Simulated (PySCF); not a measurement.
## Finite-field polarisability of N²⁺ (nitrogen, charge +2)

[He] 2s2 2p1, 2P determinant. All numbers are calculated (PySCF 2.14, no relativity, point nucleus, in aug-cc-pVDZ). Frozen: 1s2. Energy changes in a uniform field (μhartree):

| axis | F (au) | HF | MP2 | CCSD | CCSD(T) |
| --- | --- | --- | --- | --- | --- |
| x | 0.0084 | -100.310 | -92.273 | -88.225 | -88.284 |
| x | 0.0168 | -401.211 | -369.150 | -352.927 | -353.159 |
| y | 0.0089 | -98.906 | -93.501 | -88.929 | -88.943 |
| y | 0.0178 | -395.586 | -373.993 | -355.714 | -355.771 |

By symmetry the remaining axis equals x.

Task: Derive α along x at CCSD(T) from the two fields.

Result: With ΔE = −αF²/2 − γF⁴/24, α = −(16 ΔE(F) − ΔE(2F))/(6F²) = 2.502 bohr³.

Task: And the mean polarisability at each level?

Result: The components xx, yy, zz at CCSD(T) are 2.502, 2.246, 2.502, the third axis being equal by symmetry to one of the two computed. Means: HF 2.728, MP2 2.530, CCSD 2.416, CCSD(T) 2.417 bohr³.

A double-zeta set is small for polarisabilities.
